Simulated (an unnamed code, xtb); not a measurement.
Pulling on the Sb1–H2 bond in ClH2Sb (SMILES [Cl][SbH2]) (multiplicity 1 held, fragments rigid). Energies count from the point at 1.719 Å.
Geometry at that point (charge 0, multiplicity 1):
```xyz
4

Sb    -0.33565    -0.34299     0.31866
H     -0.00046    -1.70124    -0.67944
H     -1.71925     0.02483    -0.63200
Cl     1.10811     1.12758    -0.87884
```

Restricted levels (R-, RO-) in cc, def2 and unpolarised 6-31G sets keep to the state of the molecule at rest. Unrestricted levels (U-) break spin symmetry where that is lower. Active spaces are followed from a long bond inwards. Levels need not reach the same state.

Frozen-core correlation. Filled d and f shells under p-block atoms count as core.

Programs: the unnamed code with Gaussian orbitals; xtb for the GFN methods. Values without a source in brackets are computed. In def2 rows elements past Kr take small-core potentials, without spin–orbit coupling. The GFN methods have no spin term and hold the electronic entropy of 300 K.

| level | energy at R = 5.499 Å (eV) |
|---|---|
| GFN2-xTB | 3.078 |
| U-MP2/def2-SVP | 2.604 |
| U-SCS-MP2/def2-SVP | 2.698 |
| U-CCSD/def2-SVP | 2.722 |
| U-CCSD(T)/def2-SVP | 2.731 |
| R-CCSDT/def2-SVP | 2.757 |
| CASSCF(2,2)/def2-SVP | ___ |
| FIC-MRCISD on CASSCF(2,2)/def2-SVP | 2.734 |
| FIC-MRCISD+Q on CASSCF(2,2)/def2-SVP | 2.744 |

Problem. Some entries are withheld; supply them.

Solution. 
- CASSCF(2,2)/def2-SVP, energy at R = 5.499 Å (eV): 2.552

Doubts at one or more of the structures used: a spin-contaminated determinant (U-MP2/def2-SVP, U-SCS-MP2/def2-SVP, U-CCSD/def2-SVP, U-CCSD(T)/def2-SVP); other coupled-cluster roots lie near (R-CCSDT/def2-SVP); T1 above 0.05 (R-CCSDT/def2-SVP); a restricted determinant that unrestricted orbitals would lower (R-CCSDT/def2-SVP).
